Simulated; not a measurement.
Results of a calculation; reference values are marked as such.
All-electron atom: Ts I in [Rn] 5f14 6d10 7s2 7p3 6f2 (a chosen configuration; the ground configuration is not known). Code: a radial shooting solver on a logarithmic mesh with Libxc functionals. Model: Dirac Kohn-Sham, PBE, spin-unpolarised, spherical densities, finite nucleus; open shells fill j = l - 1/2 first; Fermi nuclear charge, rms radius 6.13 fm (estimated from 0.836 A^(1/3) + 0.57 fm).

Normalised radial functions P(r) = r R(r) (large component), r in bohr:

r	7p3/2	6f5/2
0.0005125	0.0004	0.0000
0.0007346	0.0008	0.0000
0.001053	0.0016	0.0000
0.001509	0.0029	0.0000
0.002146	0.0053	0.0000
0.003076	0.0095	0.0000
0.004409	0.0168	0.0000
0.006268	0.0283	0.0000
0.008985	0.0455	0.0000
0.01288	0.0673	0.0001
0.01846	0.0865	0.0003
0.02625	0.0867	0.0008
0.03762	0.0448	0.0023
0.05392	-0.0439	0.0060
0.07729	-0.1181	0.0133
0.1099	-0.0651	0.0231
0.1575	0.1099	0.0282
0.2258	0.1346	0.0148
0.3236	-0.1224	-0.0186
0.4601	-0.1992	-0.0424
0.6595	0.1612	-0.0233
0.9453	0.3326	0.0321
1.344	-0.0752	0.0874
1.927	-0.5892	0.1286
2.762	-0.6739	0.1633
3.958	-0.3932	0.2045
5.628	-0.1242	0.2578
8.067	-0.0182	0.3109
11.56	-0.0009	0.2853
16.57	0.0000	0.1487
23.57	0.0000	0.0411
33.78	0.0000	0.0048

7p3/2: eigenvalue -11.988 eV, 5 radial nodes at r = 0.0458, 0.127, 0.279, 0.575, 1.28 bohr, <r> = 2.80 bohr, 90 % of the charge inside 4.06 bohr. 6f5/2: eigenvalue -0.556 eV, 2 radial nodes at r = 0.269, 0.779 bohr, <r> = 9.79 bohr, 90 % of the charge inside 15.2 bohr.

Run time: the calculation behind this needed 0.27 s of wall time on one thread (processor not recorded).
